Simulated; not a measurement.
Reactions of ClH$_{8}$NSi$_{3}$, SMILES `[SiH3][SiH2]N[SiH2]Cl`.

Computed with an electronic-structure code on PBE0-D4/def2-TZVP structures; ΔE is electronic, products minus reactants. CBS: MP2 limit from def2 TZ/QZ plus the TZ coupled-cluster correction, frozen cores. This one scheme is used for every species. DFT in def2-TZVPP. B3LYP here is the variant with VWN-RPA as its local correlation; programs differ in this. No spin–orbit coupling; open shells (•) take unrestricted orbitals. def2 core potentials past Kr. For Ge, Sn outer-core shells are correlated without core-valence functions, which leaves a few kJ/mol of doubt a bond. Scalar relativity is left out up to krypton. Each species was taken in one conformer, which may not be the lowest.

```json
{"reaction": "`[SiH3][SiH2]N[SiH2]Cl` + `CC1N[SiH2]1` → `CC1[SiH2]N1[SiH3]` + `[SiH3]N[SiH2]Cl`", "B3LYP-D4 (kJ/mol)": "-70", "MP2/CBS(def2) (kJ/mol)": "-80", "CCSD/CBS(def2) (kJ/mol)": "-73"}
{"reaction": "`[SiH3][SiH2]N[SiH2]Cl` + `CC[NH][GeH3]` → `CC[N]([GeH3])[SiH2]Cl` + `N[SiH2][SiH3]`", "B3LYP-D4 (kJ/mol)": "-4", "MP2/CBS(def2) (kJ/mol)": "-7", "CCSD/CBS(def2) (kJ/mol)": "-3"}
{"reaction": "`[SiH3][SiH2]N[SiH2]Cl` + CH₃OH → `CO[SiH2]N[SiH2]Cl` + SiH₄", "B3LYP-D4 (kJ/mol)": "-117", "MP2/CBS(def2) (kJ/mol)": "-123", "CCSD/CBS(def2) (kJ/mol)": "-118"}
{"reaction": "`[SiH3][SiH2]N[SiH2]Cl` → `[NH][SiH2]Cl`• + `[SiH2][SiH3]`•", "B3LYP-D4 (kJ/mol)": "448", "MP2/CBS(def2) (kJ/mol)": "504", "CCSD/CBS(def2) (kJ/mol)": "463"}
{"reaction": "`[SiH3][SiH2]N[SiH2]Cl` + `CN[SiH2]O` → `CN([SiH2]O)[SiH2]Cl` + `N[SiH2][SiH3]`", "B3LYP-D4 (kJ/mol)": "8", "MP2/CBS(def2) (kJ/mol)": "7", "CCSD/CBS(def2) (kJ/mol)": "8"}
{"reaction": "`[SiH3][SiH2]N[SiH2]Cl` → `[SiH3]`• + `[SiH2]N[SiH2]Cl`•", "B3LYP-D4 (kJ/mol)": "311", "MP2/CBS(def2) (kJ/mol)": "332", "CCSD/CBS(def2) (kJ/mol)": "325"}
{"reaction": "`[SiH3][SiH2]N[SiH2]Cl` + `CC(F)S` → `CC(F)S[SiH3]` + `[SiH3]N[SiH2]Cl`", "B3LYP-D4 (kJ/mol)": "-50", "MP2/CBS(def2) (kJ/mol)": "-62", "CCSD/CBS(def2) (kJ/mol)": "-53"}
{"reaction": "`[SiH3][SiH2]N[SiH2]Cl` + `O[CH2][SnH3]` → `O[CH]([SiH3])[SnH3]` + `[SiH3]N[SiH2]Cl`", "B3LYP-D4 (kJ/mol)": "9", "MP2/CBS(def2) (kJ/mol)": "-4", "CCSD/CBS(def2) (kJ/mol)": "3"}
{"reaction": "`[SiH3][SiH2]N[SiH2]Cl` + CH₄ → `C[SiH2]N[SiH2]Cl` + SiH₄", "B3LYP-D4 (kJ/mol)": "0", "MP2/CBS(def2) (kJ/mol)": "-8", "CCSD/CBS(def2) (kJ/mol)": "-5"}
{"reaction": "`[SiH3][SiH2]N[SiH2]Cl` + NH₃ → `N[SiH2]N[SiH2]Cl` + SiH₄", "B3LYP-D4 (kJ/mol)": "-67", "MP2/CBS(def2) (kJ/mol)": "-74", "CCSD/CBS(def2) (kJ/mol)": "-71"}
```

(1) Give the CCSD(T)/CBS values in the same order. (Estimate.)

Largest T1 diagnostic: 0.015, for `[SiH2][SiH3]`•.

## Answers

(1) Computed: -70, -4, -116, 473, 8, 331, -53, 3, -3, -67 kJ/mol.

Wall-clock times of runs on species here (4 to 16 atoms): PBE0-D4/def2-TZVPP single point (24 runs), 0.25 to 8 s each on 2 to 4 threads, plus one NVIDIA H100 GPU for 3 of the runs; B3LYP-D4/def2-TZVPP single point (24 runs), 0.4 to 12 s each on 2 to 4 threads, plus one NVIDIA H100 GPU for 3 of the runs; PBE0-D4/def2-TZVP relaxation (24 runs), 0.85 s to 3 min each on 2 to 4 threads, plus one NVIDIA H100 GPU for 4 of the runs; CCSD(T)/def2-TZVPP single point (24 runs), 0.55 s to 11 min each on 2 to 4 threads, plus one NVIDIA H100 GPU for 5 of the runs; PBE0-D4/def2-TZVP vibrational analysis (17 runs), 1.7 s to 6.3 min each on 2 to 4 threads, plus one NVIDIA H100 GPU for 2 of the runs. They ran on various AMD EPYC, Arm Neoverse and Intel Xeon processors (where recorded). Some hosts and some GPUs were shared with other jobs. The program was a development build.
